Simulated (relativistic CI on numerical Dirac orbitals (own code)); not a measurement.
Radial Dirac CI calculation of Kr.

Command:

```sh
python run_levels.py task.json out
```

Input:

```
atom Kr  Z=36  charge=0  electrons=36
nucleus A=84  rms_radius_fm=4.1884
hamiltonian dirac-coulomb  breit=off  qed=off  c_scale=1
orbitals kli  potential=per-configuration
slater_scale 1
correlation none
mixing on
grid step=0.0125 r_max=149
scf mixing=0.2 start=green max_iterations=150 tolerance=2e-08 node_fill=0.05
configurations
  [Ar] 3d10 4s2 4p6
  [Ar] 3d10 4s2 4p5 4d
end
```

Output:

```
SCF 1: [Ar] 3d10 4s2 4p6
 iter      energy (Ha)   residual   last orbital (Ha)
    1     -2785.274526   1.19e+00     -0.71798
    2     -2787.455423   7.29e-01     -0.58696
    3     -2788.809677   1.21e-01     -0.44194
    4     -2788.761577   2.35e-01     -0.57319
    5     -2788.843749   3.91e-02     -0.52512
    6     -2788.845201   1.26e-02     -0.50886
    7     -2788.844849   9.04e-04     -0.50619
    8     -2788.844832   1.34e-04     -0.50698
    9     -2788.844833   6.75e-05     -0.50718
   10     -2788.844833   2.25e-05     -0.50713
   11     -2788.844834   3.82e-06     -0.50710
   12     -2788.844834   3.16e-06     -0.50711
   13     -2788.844834   1.57e-08     -0.50711
SCF 2: [Ar] 3d10 4s2 4p5 4d
 iter      energy (Ha)   residual   last orbital (Ha)
    1     -2785.275583   1.10e+00     -0.06665
    2     -2787.162882   6.63e-01     -0.06145
    3     -2788.382860   1.39e-01     -0.05848
    4     -2788.412244   6.73e-02     -0.06041
    5     -2788.415524   2.92e-02     -0.06026
    6     -2788.417386   3.62e-03     -0.05906
    7     -2788.417456   5.16e-03     -0.05905
    8     -2788.417319   4.88e-04     -0.05887
    9     -2788.417303   2.15e-04     -0.05884
   10     -2788.417287   2.49e-05     -0.05883
   11     -2788.417287   3.38e-06     -0.05883
   12     -2788.417287   6.48e-07     -0.05883
   13     -2788.417287   2.90e-08     -0.05883
   14     -2788.417287   2.06e-08     -0.05883
   15     -2788.417287   1.30e-08     -0.05883
orbital energies (Ha): 3s -9.9569  3p1/2 -7.6167  3p3/2 -7.3270  3d3/2 -3.2501  3d5/2 -3.2026  4s -1.0158  4p1/2 -0.5296  4p3/2 -0.5071
configuration averages (Ha): Dirac-Coulomb, Breit, QED
  4p6                          -2788.844834    0.000000    0.000000
  4p5 4d                       -2788.417287    0.000000    0.000000
levels: no., configuration, term, J, E (cm-1), weight
   1 4p6                    1S   0                0.0  1.00
   2 4p5 4d                 3P*  0            90615.6  1.00
   3 4p5 4d                 3P*  1            90929.0  0.91
   4 4p5 4d                 3F*  4            91344.5  1.00
   5 4p5 4d                 3P*  2            91460.1  0.67
   6 4p5 4d                 3F*  3            91747.7  0.61
   7 4p5 4d                 1D*  2            92332.2  0.40
   8 4p5 4d                 3D*  3            92478.5  0.66
   9 4p5 4d                 3D*  1            94150.9  0.62
  10 4p5 4d                 3F*  2            97237.0  0.68
  11 4p5 4d                 3D*  2            97336.2  0.39
  12 4p5 4d                 3F*  3            97470.0  0.36
  13 4p5 4d                 1P*  1            99485.9  0.65
lowest total energy -2788.844834 Ha
end: converged
```

Against the reference input this run has: QED terms off, Breit term off, SCF mixing 0.2. The reference run ends at -2786.463785 Ha with Breit and QED terms.

With so few configurations and no correlation, terms lie too far apart (by 10 to 50 % or more near neutrality), their order can be wrong, and levels of other configurations are missing.
